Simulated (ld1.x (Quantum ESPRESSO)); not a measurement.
## Building the ultrasoft potential for Tc (Z = 43) (BP86, scalar-relativistic).

Input for ld1.x (Quantum ESPRESSO) 7.5:

```
&input
   title='Tc', zed=43., rel=1, dft='BP', iswitch=3,
   config='[Kr] 4d5 5s1.5 5p0.5',
   nld=3, rlderiv=3.50, eminld=-3.0, emaxld=5.0, deld=0.02
 /
 &inputp
   pseudotype=3, tm=.true., lloc=-2, rcloc=1.55,
   nlcc=.true., rcore=0.85,
   which_augfun='PSQ', rmatch_augfun_nc=.true.,
   file_pseudopw='Tc.UPF', file_wfcaegen='ae.wfc', file_wfcncgen='nc.wfc', file_beta='beta', file_chi='chi', file_wfcusgen='us.wfc'
 /
6
5S  1  0   1.50   0.00  2.25  3.05  0.0
5S  1  0   0.00   3.70  2.25  3.05  0.0
5P  2  1   0.50   0.00  2.40  3.20  0.0
5P  2  1   0.00   0.90  2.40  3.20  0.0
4D  3  2   5.00   0.00  1.40  1.70  0.0
4D  3  2   0.00  -0.20  1.40  1.70  0.0
 &test
   configts(1)='4d5 5s1.5 5p0.5'
 /
```

Command:

```bash
ld1.x < Tc.in > Tc.out
```

Output (shortened: banner, matrices, multipoles, cross overlaps and the repeated all-electron block are left out):

```
Program LD1 v.7.5
     --------------------------- All-electron run ----------------------------

     Tc
     scalar relativistic calculation

     atomic number is 43.00
     dft =BP   lsd =0 sic =0 latt =0  beta=0.20 tr2=1.0E-14
     Exchange-correlation= BP
                           (   1   1   1   1   0   0   0)
     mesh =1231 r(mesh) = 100.86670 a.u. xmin = -7.00 dx = 0.01250
     1 Ry =  13.60569312 eV, c = 137.03599908

     n l     nl                  e(Ry)          e(Ha)          e(eV)
     1 0     1S 1( 2.00)     -1534.2205      -767.1102    -20874.1329
     2 0     2S 1( 2.00)      -218.9438      -109.4719     -2978.8827
     2 1     2P 1( 6.00)      -195.9595       -97.9797     -2666.1646
     3 0     3S 1( 2.00)       -38.1896       -19.0948      -519.5958
     3 1     3P 1( 6.00)       -30.6455       -15.3228      -416.9533
     4 0     4S 1( 2.00)        -5.4584        -2.7292       -74.2650
     4 1     4P 1( 6.00)        -3.3961        -1.6981       -46.2069
     3 2     3D 1(10.00)       -18.4369        -9.2185      -250.8472
     4 2     4D 1( 5.00)        -0.5503        -0.2751        -7.4870
     5 0     5S 1( 1.50)        -0.4187        -0.2094        -5.6969
     5 1     5P 1( 0.50)        -0.1397        -0.0699        -1.9008

     final scf error:  5.1E-15 reached in  28 iterations

     Etot =   -8572.873728 Ry,   -4286.436864 Ha, -116639.889124 eV

     Ekin =    8852.143525 Ry,    4426.071763 Ha,  120439.548287 eV
     Encl =  -20656.104677 Ry,  -10328.052339 Ha, -281040.621356 eV
     Eh   =    3489.282574 Ry,    1744.641287 Ha,   47474.107920 eV
     Exc  =    -258.195150 Ry,    -129.097575 Ha,   -3512.923975 eV

     normalization and overlap integrals

     s(1S/1S) =  1.000000  <r> =   0.0343  <r2> =    0.0016  r(max) =   0.0224
     s(2S/2S) =  1.000000  <r> =   0.1496  <r2> =    0.0264  r(max) =   0.1257
     s(2P/2P) =  1.000000  <r> =   0.1304  <r2> =    0.0208  r(max) =   0.1004
     s(3S/3S) =  1.000000  <r> =   0.4154  <r2> =    0.1976  r(max) =   0.3730
     s(3P/3P) =  1.000000  <r> =   0.4164  <r2> =    0.2016  r(max) =   0.3638
     s(4S/4S) =  1.000000  <r> =   1.0570  <r2> =    1.2662  r(max) =   0.9525
     s(4P/4P) =  1.000000  <r> =   1.1718  <r2> =    1.5744  r(max) =   1.0266
     s(3D/3D) =  1.000000  <r> =   0.3990  <r2> =    0.1911  r(max) =   0.3131
     s(4D/4D) =  1.000000  <r> =   1.7130  <r2> =    3.6062  r(max) =   1.2697
     s(5S/5S) =  1.000000  <r> =   3.2517  <r2> =   12.1242  r(max) =   2.7218
     s(5P/5P) =  1.000000  <r> =   4.5575  <r2> =   24.3372  r(max) =   3.6284

     ------------------------ End of All-electron run ------------------------

     --------------------- Generating US pseudopotential ---------------------

      Generating local potential from pseudized AE potential:
      Matching radius rcloc =   1.5500
      Enforcing V''(0)=0 (lloc=-2)

      Local pseudo, rcloc= 1.551 Estimated cut-off energy=    13.24 Ry

      Computing core charge for nlcc:

       r > 0.85 : true rho core
       r < 0.85 : rho core = a sin(br)/r    a=  14.28  b=   2.47

      Integrated core pseudo-charge :  11.05
      Wfc-us  5S rcutus= 3.046  Estimated cut-off energy=     4.98 Ry
      Wfc-us  5S rcutus= 3.046  Estimated cut-off energy=    13.13 Ry
      Wfc-us  5P rcutus= 3.202  Estimated cut-off energy=     7.14 Ry
      Wfc-us  5P rcutus= 3.202  Estimated cut-off energy=     9.28 Ry
      Wfc-us  4D rcutus= 1.714  Estimated cut-off energy=    38.91 Ry
      Wfc-us  4D rcutus= 1.714  Estimated cut-off energy=    40.04 Ry

     Q pseudized with Bessel functions
     Expected ecutrho=     268.6496 due to l1=  2   l2=  2

     ------------------- End of pseudopotential generation -------------------

     Computing logarithmic derivative in   3.51686
     Computing logarithmic derivative in   3.51686
     Computing the partial wave expansion
     R is outside the sphere for l=    0 j= 0.00
     R is outside the sphere for l=    0 j= 0.00
     R is outside the sphere for l=    1 j= 0.00
     R is outside the sphere for l=    1 j= 0.00
     R is outside the sphere for l=    2 j= 0.00
     R is outside the sphere for l=    2 j= 0.00

     ---------------------- Testing the pseudopotential ----------------------

     Tc
     scalar relativistic calculation

     atomic number is 43.00   valence charge is  7.00
     dft =BP   lsd =0 sic =0 latt =0  beta=0.20 tr2=1.0E-14
     mesh =1231 r(mesh) = 100.86670 xmin = -7.00 dx = 0.01250

     n l     nl             e AE (Ry)        e PS (Ry)    De AE-PS (Ry)
     3 2     4D   1( 5.00)       -0.55028       -0.55028        0.00000
     1 0     5S   1( 1.50)       -0.41871       -0.41871        0.00000
     2 1     5P   1( 0.50)       -0.13970       -0.13970        0.00000

     eps = 3.5E-17  iter =  9

     Etot =   -8572.873728 Ry,   -4286.436864 Ha, -116639.889124 eV
     Etotps =   -40.475408 Ry,     -20.237704 Ha,    -550.695980 eV

     Ekin =      20.444881 Ry,      10.222441 Ha,     278.166780 eV
     Encl =     -56.923225 Ry,     -28.461613 Ha,    -774.479932 eV
     Ehrt =      20.670286 Ry,      10.335143 Ha,     281.233573 eV
     Ecxc =     -24.425247 Ry,     -12.212624 Ha,    -332.322420 eV
     (Ecc =     -17.049220 Ry,      -8.524610 Ha,    -231.966461 eV)
     Epseu=      -0.242103 Ry,      -0.121052 Ha,      -3.293982 eV

     ---------------------- End of pseudopotential test ----------------------
```

Note: ghost state, extra bound levels that the all-electron valence spectrum of the same l lacks: s at -24.2 eV. A true bound ghost makes a file unfit for plane-wave use.

Generation and configuration tests took about 4.6 s on one core of a shared server CPU.
